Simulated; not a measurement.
One change: `CC(N)CN` becomes `CC(N)[SiH2]N`.

PBE0-D4/def2-TZVP geometries, multiplicity 1. Each molecule was computed in one conformer, which needn't be the lowest.

| property | `CC(N)CN` |
| --- | --- |
| HOMO energy (B3LYP/def2-TZVPP) / eV | -6.37 |
| LUMO energy (PBE/def2-TZVPP) / eV | 0.04 |
| HOMO–LUMO gap (PBE0/def2-TZVPP) / eV | 7.45 |
| HOMO–LUMO gap (B3LYP/def2-TZVPP) / eV | 6.87 |
| HOMO–LUMO gap (ωB97M-V/def2-TZVPP) / eV | 11.25 |
| HOMO energy (ωB97M-V/def2-TZVPP) / eV | -9.01 |

Problem. Give the same properties after the change, and the shifts. (An estimate is asked.)

Solution. Computed: 
```csv
property,`CC(N)[SiH2]N`,shift
HOMO energy (B3LYP/def2-TZVPP) / eV,-6.38,-0.01
LUMO energy (PBE/def2-TZVPP) / eV,-0.22,-0.26
HOMO–LUMO gap (PBE0/def2-TZVPP) / eV,7.20,-0.25
HOMO–LUMO gap (B3LYP/def2-TZVPP) / eV,6.71,-0.16
HOMO–LUMO gap (ωB97M-V/def2-TZVPP) / eV,11.05,-0.20
HOMO energy (ωB97M-V/def2-TZVPP) / eV,-8.93,0.08
```

B3LYP here is the variant with VWN-RPA as its local correlation; programs differ in this.

Positive LUMOs are unbound, so they and the gaps depend on the basis.

Wall-clock times of runs on species here (15 atoms): PBE0-D4/def2-TZVPP single point (2 runs), 1.8 to 3.2 s each; PBE0-D4/def2-TZVP vibrational analysis, 2 min. They ran on 4 threads of Arm Neoverse V2 or Intel Xeon 6975P-C. The hosts were shared with other jobs. The program was a development build.
